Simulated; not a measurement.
```yaml
crystal:
  periodic: [false, false, false]
  atoms:
    - {symbol: Cu, position_ang: [0.248443, -0.099585, -2.420281]}
    - {symbol: N, position_ang: [0.042221, -0.062785, -0.949466]}
    - {symbol: C, position_ang: [-0.115988, 0.111338, 0.263538]}
    - {symbol: C, position_ang: [-0.154854, 0.085030, 1.633086]}
    - {symbol: H, position_ang: [0.391777, 0.716968, 1.890844]}
    - {symbol: H, position_ang: [0.857595, -0.810330, 2.145738]}
    - {symbol: H, position_ang: [-0.930935, -0.569182, 2.198066]}
    - {symbol: Cl, position_ang: [0.077097, 0.146180, -4.824996]}
basis:
  gaussian: {orbitals: def2-mTZVPP}
hamiltonian: {xc: {name: r2SCAN50}, dispersion: d3bjatm}
scf: {omitted_lower_state_checks: [starts]}
output: {forces: true}
```

```sh
$ dft run in.yaml --threads 4 --pin off --events-out ev --progress --plain --max-ram 3916MiB
```

Shortened log:

```
Functional definition: r2SCAN50
1316 factors; integrals over basis functions are off by at most 1.1e-3 eV
mean field evaluation 1: about -60758.6362 eV, gradient 6.9e1 eV
mean field evaluation 2: about -60680.0860 eV, gradient 2.9e2 eV
mean field evaluation 4: about -60766.0171 eV, gradient 1.4e1 eV
mean field evaluation 8: about -60766.3056 eV, gradient 3.8e-1 eV
mean field evaluation 16: about -60766.4399 eV, gradient 3.6e-4 eV
mean field -60766.43994893 eV, -2233.1254791510 hartree, gradient 2.9e-5 eV, S^2 0.000000; 0 other end points of the search recorded, 0 dependent functions left out
reference -60766.43995766 eV, -2233.1254794717 hartree; 34, 34 occupied and 103, 103 virtual orbitals, 1316 factors
Total energy: -60766.50364906 eV, -2233.1278200876 hartree
Atom 0 at     0.248443    -0.099585    -2.420281 Å, force     1.313180     0.088412   -15.380440 eV/Å
Atom 1 at     0.042221    -0.062785    -0.949466 Å, force    -2.945126     1.940052    22.108058 eV/Å
Atom 2 at    -0.115988     0.111338     0.263538 Å, force     1.108008    -2.907104   -11.123201 eV/Å
Atom 3 at    -0.154854     0.085030     1.633086 Å, force    -4.907034   -14.675707    -0.071241 eV/Å
Atom 4 at     0.391777     0.716968     1.890844 Å, force     6.893346    11.273398     5.774745 eV/Å
Atom 5 at     0.857595    -0.810330     2.145738 Å, force    -2.602800     1.963723    -2.334343 eV/Å
Atom 6 at    -0.930935    -0.569182     2.198066 Å, force     0.862127     2.610414    -1.135773 eV/Å
Atom 7 at     0.077097     0.146180    -4.824996 Å, force     0.278298    -0.293188     2.162194 eV/Å
Dipole moment:     0.067700    -0.187601     2.642860 e Å
Checks for a lower state left out: starts
```

Run time 3.5 s (4 threads of Arm Neoverse V2 on a shared host).
